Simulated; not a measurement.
Task: Species: neutral tennessine. Configuration: [Rn] 5f14 6d10 7s2 7p5 (a chosen configuration; the ground configuration is not known). Method: scalar-relativistic Kohn-Sham, PBEsol, spin-polarised, spherical densities, point nucleus; open shells are filled with parallel spins first (spin-orbit coupling, left out, can overturn this in heavy ions); hard spherical wall at 8 bohr; computed with a radial shooting solver on a logarithmic mesh with Libxc functionals. Some entries of the table are withheld. Estimate them.

| orbital | occ. | eigenvalue (eV) | r(max) (bohr) | <1/r> (bohr^-1) |
|---|---|---|---|---|
| 1s up | 1 | -220189.3 | 0.004492 | 222.5 |
| 1s down | 1 | -220189.3 | 0.004492 | 222.5 |
| 2s up | 1 | -45951.00 | 0.03083 | 52.06 |
| 2s down | 1 | -45951.00 | 0.03083 | 52.06 |
| 2p up | 3 | -32801.87 | 0.02997 | 33.36 |
| 2p down | 3 | -32801.86 | 0.02997 | 33.36 |
| 3s up | 1 | -12444.87 | 0.09060 | 18.04 |
| 3s down | 1 | -12444.86 | 0.09060 | 18.04 |
| 3p up | 3 | -8971.087 | 0.1018 | 13.09 |
| 3p down | 3 | -8971.080 | 0.1018 | 13.09 |
| 3d up | 5 | -7157.235 | 0.08484 | 11.66 |
| 3d down | 5 | -7157.229 | 0.08484 | 11.66 |
| 4s up | 1 | -3646.888 | 0.2017 | 7.780 |
| 4s down | 1 | -3646.880 | 0.2017 | 7.780 |
| 4p up | 3 | -2530.246 | 0.2320 | 5.982 |
| 4p down | 3 | -2530.237 | 0.2320 | 5.982 |
| 4d up | 5 | -1841.950 | 0.2352 | 5.320 |
| 4d down | 5 | -1841.942 | 0.2352 | 5.320 |
| 4f up | 7 | -1227.329 | 0.1973 | 4.942 |
| 4f down | 7 | -1227.320 | 0.1973 | 4.942 |
| 5s up | 1 | -1000.120 | 0.4000 | 3.685 |
| 5s down | 1 | -1000.105 | 0.4000 | 3.685 |
| 5p up | 3 | -625.1005 | 0.4685 | 2.891 |
| 5p down | 3 | -625.0857 | 0.4685 | 2.891 |
| 5d up | 5 | -369.7596 | 0.5138 | 2.477 |
| 5d down | 5 | -369.7414 | 0.5138 | 2.477 |
| 6s up | 1 | -210.0407 | 0.7769 | 1.719 |
| 6s down | 1 | -210.0016 | 0.7769 | 1.719 |
| 5f up | 7 | -139.5786 | 0.5558 | 2.066 |
| 5f down | 7 | -139.5544 | 0.5558 | 2.066 |
| 6p up | 3 | -102.7337 | 0.9541 | 1.297 |
| 6p down | 3 | -102.6970 | 0.9542 | 1.298 |
| 6d up | 5 | -30.9342 | 1.181 | 0.9598 |
| 6d down | 5 | -30.8196 | 1.180 | 0.9620 |
| 7s up | 1 | -25.2968 | 1.660 | 0.7010 |
| 7s down | 1 | -24.9532 | 1.655 | 0.7045 |
| 7p up | 3 | -6.2750 | 2.378 | 0.4445 |
| 7p down | 2 | -5.7405 | 2.372 | 0.4436 |
| 7d up | 0 | 2.6536 | (1) | (2) |
| 7d down | 0 | 2.9850 | (3) | (4) |
| 6f up | 0 | 6.3102 | 4.888 | 0.2510 |
| 6f down | 0 | 6.6170 | 4.989 | 0.2461 |

Result: 
(1) 7d up r(max) (bohr): 4.284
(2) 7d up <1/r> (bohr^-1): 0.2627
(3) 7d down r(max) (bohr): 4.382
(4) 7d down <1/r> (bohr^-1): 0.2583

Timing: the calculation behind this took 0.67 s (wall time) on one thread (processor not recorded).
